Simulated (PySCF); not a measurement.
## Two-component Hartree-Fock for Bh(70+) (bohrium, charge +70)

Start: [Kr] 4d1; 4d5/2 filled at m_j = +5/2. Calculated with PySCF 2.14 in an uncontracted even-tempered set (15 s from 14 bohr⁻², ratio 2.8; 14 p from 19 bohr⁻², ratio 2.8; 9 d from 19 bohr⁻², ratio 2.8; 3 f from 66 bohr⁻², ratio 3): generalised Hartree-Fock with the X2C-1e Hamiltonian and a Gaussian nucleus; one run each with spin-orbit coupling (SO) screened by Boettger's factors, then bare. This is a chosen level, not necessarily the ground level.

| spinor shell | electrons | ε, screened SO (eV) | ε, bare SO (eV) | weight of nominal j (bare SO) | rms radius, bare SO (bohr) |
| --- | --- | --- | --- | --- | --- |
| 1s1/2 | 2 | -174482.1 | -174471.0 | 1.000 | 0.0118 |
| 2s1/2 | 2 | -38551.9 | -38548.3 | 1.000 | 0.0483 |
| 2p1/2 | 2 | -37523.7 | -37711.1 | 1.000 | 0.0395 |
| 2p3/2 | 4 | -29144.1 | -29109.3 | 1.000 | 0.0515 |
| 3s1/2 | 2 | -13460.2 | -13459.0 | 1.000 | 0.123 |
| 3p1/2 | 2 | -13000.1 | -13044.8 | 1.000 | 0.115 |
| 3p3/2 | 4 | -10905.3 | -10896.2 | 1.000 | 0.138 |
| 3d3/2 | 4 | -10239.3 | -10264.7 | 1.000 | 0.117 |
| 4s1/2 | 2 | -6354.9 | -6354.6 | 1.000 | 0.257 |
| 4p1/2 | 2 | -6151.8 | -6166.7 | 1.000 | 0.249 |
| 4p3/2 | 4 | -5451.1 | -5448.0 | 1.000 | 0.278 |
| 4d5/2 | 1 | -5034.2 | -5028.9 | 1.000 | 0.274 |

Problem. Where does 3d5/2 lie, and what is the 3d spin-orbit splitting (bare SO)?

Solution. At -9841.4 eV, 423.22 eV above 3d3/2.

| quantity | screened SO | bare SO |
| --- | --- | --- |
| E (hartree) | -37303.68817 | -37316.28119 |
| M_J | 5/2 | 5/2 |
| ⟨J²⟩ | 8.750 | 8.750 |
| ⟨L²⟩ | 6.450 | 6.473 |
| ⟨S²⟩ | 1.200 | 1.223 |

Each row is a mean over spinors that exchange with the open shell spreads, by up to 23.381 eV (4p3/2).

Breit and QED terms are absent; they matter most for the inner s and p1/2 levels.

Densities and radii are taken from the X2C orbitals without a picture-change correction, which distorts them close to the nucleus.
